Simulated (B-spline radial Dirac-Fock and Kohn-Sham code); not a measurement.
How the binding energies of Ds⁸⁰⁺ add up

System: Ds⁸⁰⁺ in the configuration 1s2 2s2 2p6 3s2 3p6 3d10 4s2 (predicted ground configuration); nuclear rms radius 6.0522 fm (A = 282).

The computed values come from a radial atomic solver: multi-electron Dirac-Fock with separately optimised hole states, Breit and Lamb-shift corrections added in first order. No correlation. Energies are counted from the vacuum level.

All terms are in eV, carry their sign (relaxation lowers the binding energy) and add up to the binding energy; ⟨r⟩ is the mean radius of the orbital in the initial state.

```tsv
subshell	−ε (Koopmans)	relaxation	Breit	QED	binding energy	⟨r⟩ (bohr)
K (1s)	189256.8	-71.92	-914.59	-495.09	187775.2	0.010
L1 (2s)	43006.3	-24.88	-128.41	-93.93	42759.1	0.042
L2 (2p1/2)	41979.3	-31.65	-213.72	-18.52	41715.4	0.033
L3 (2p3/2)	32135.2	-21.93	-94.24	-14.34	32004.7	0.045
M1 (3s)	15552.9	-4.39	-30.80	-22.18	15495.5	0.108
M2 (3p1/2)	15082.4	-5.65	-49.76	-5.13	15021.8	0.100
M3 (3p3/2)	12592.7	-3.48	-21.44	-4.68	12563.1	0.122
M4 (3d3/2)	11914.2	-5.21	-20.87	0.93	11889.1	0.104
M5 (3d5/2)	11472.2	-4.37	-14.41	-0.03	11453.4	0.109
N1 (4s)	7660.7	-0.45	-10.98	-7.72	7641.6	0.216
```

For the deepest level, K (1s), the Breit terms make up -0.487 % of the binding energy, QED -0.264 % and orbital relaxation -0.038 %.

Going to the tabulated ground configuration of the next ion removes an electron from N1 (4s), computed at 7641.6 eV. NIST lists 7640 ± 150 eV as the ionisation energy of this species (theoretical), -1.59 eV from the computed value, within the stated uncertainty.
